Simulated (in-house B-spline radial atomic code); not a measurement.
The outermost shell (largest non-relativistic mean radius) with and without relativity; Dirac values are averaged over j. Computed with a B-spline radial code for spherical atoms: non-relativistic Hartree-Fock and Dirac-Hartree-Fock, averages of the configuration (point nuclei without relativity, finite nuclei with it).

For ions that NIST doesn't list, the configuration is carried over from the isoelectronic series.

| ion | configuration | outermost shell | radius non-relativistic (bohr) | radius Dirac (bohr) | radius change (%) | level non-relativistic (eV) | level Dirac (eV) | spin-orbit splitting (eV) |
| --- | --- | --- | --- | --- | --- | --- | --- | --- |
| Ne2+ | [He] 2s2 2p4 | 2s | 0.82785 | 0.82649 | -0.16358 | -92.883 | -93.058 | - |
| Ar2+ | [Ne] 3s2 3p4 | 3p | 1.4753 | 1.4741 | -0.076256 | -42.179 | -42.176 | 0.23041 |
| Kr2+ | [Ar] 3d10 4s2 4p4 | 4p | 1.7563 | 1.7479 | -0.47579 | -36.609 | -36.681 | 0.82771 |
| Xe2+ | [Kr] 4d10 5s2 5p4 | 5p | 2.1285 | 2.1041 | -1.1469 | -31.127 | -31.321 | 1.6035 |
| Rn2+ | [Xe] 4f14 5d10 6s2 6p4 | 6p | 2.3275 | 2.2472 | -3.4505 | -28.838 | -29.581 | 4.701 |
| Og2+ | [Rn] 5f14 6d10 7s2 7p4 | 7p | 2.5942 | 2.407 | -7.2168 | -26.249 | -28.607 | 12.707 |

Cost: 12 timed runs behind this took 0.03 to 2.4 s of wall time each (median 0.42 s), on one thread (processor not recorded).
